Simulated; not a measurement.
Values are calculated unless marked as measured or tabulated.
Neutral protactinium inside a hard spherical wall (all orbitals vanish at R), configuration held at [Rn] 5f2 6d1 7s2 and not refilled when levels cross. Level of theory: scalar-relativistic Kohn-Sham, PBE, spin-unpolarised, spherical densities, finite nucleus; Fermi nuclear charge, rms radius 5.6995 fm (a radial shooting solver on a logarithmic mesh with Libxc functionals). Eigenvalues in eV, with the zero of energy where the potential of the charges vanishes at infinity; a dash marks a level that is unbound or too diffuse for the functional's potential to be trusted. A positive occupied level is held by the wall or, in an anion where self-interaction has pushed it up, behind a barrier. The pressure on the wall is -dE/dV.

| R (bohr) | E (hartree) | kinetic (hartree) | e(6p) | e(7s) | e(6d) | e(5f) | e(7p, empty) | e(7d, empty) | pressure (GPa) |
|---|---|---|---|---|---|---|---|---|---|
| free | -27190.5879 | 31795.223 | -22.411 | -4.156 | -2.371 | -2.362 | -1.167 | - | 0 |
| 20 | -27190.5879 | 31795.223 | -22.410 | -4.156 | -2.371 | -2.362 | -1.166 | 0.644 | < 0.0001 |
| 15 | -27190.5879 | 31795.223 | -22.407 | -4.154 | -2.369 | -2.359 | -1.148 | 1.100 | 0.000218 |
| 12 | -27190.5875 | 31795.228 | -22.373 | -4.128 | -2.338 | -2.324 | -1.045 | 1.902 | 0.00674 |
| 6 | -27190.4410 | 31796.004 | -19.782 | -1.113 | 0.229 | 0.352 | 4.527 | 14.885 | 9.52 |
| 4 | -27189.2515 | 31801.091 | -12.784 | 14.121 | 9.602 | 8.314 | 27.455 | 50.015 | 251 |
| 3.5 | -27187.9515 | 31806.440 | -7.634 | 27.660 | 17.119 | 14.059 | 45.676 | 74.342 | 723 |
| 3 | -27184.9402 | 31818.111 | 2.307 | 54.711 | 31.737 | 24.223 | 79.787 | 117.19 | 2370 |
| 2.5 | -27177.2282 | 31845.762 | 24.013 | 112.55 | 63.116 | 43.214 | 148.79 | 199.19 | 9200 |
| 2 | -27154.3518 | 31922.671 | 81.181 | 250.29 | 140.43 | 83.455 | 305.87 | 376.05 | 46200 |
| 1.5 | -27068.3047 | 32189.436 | 274.02 | 644.23 | 370.46 | 192.01 | 737.06 | 835.52 | 347000 |

Time and hardware: 11 timed runs behind this needed 0.16 to 0.19 s of wall time each (median 0.17 s), on one thread (processor not recorded).
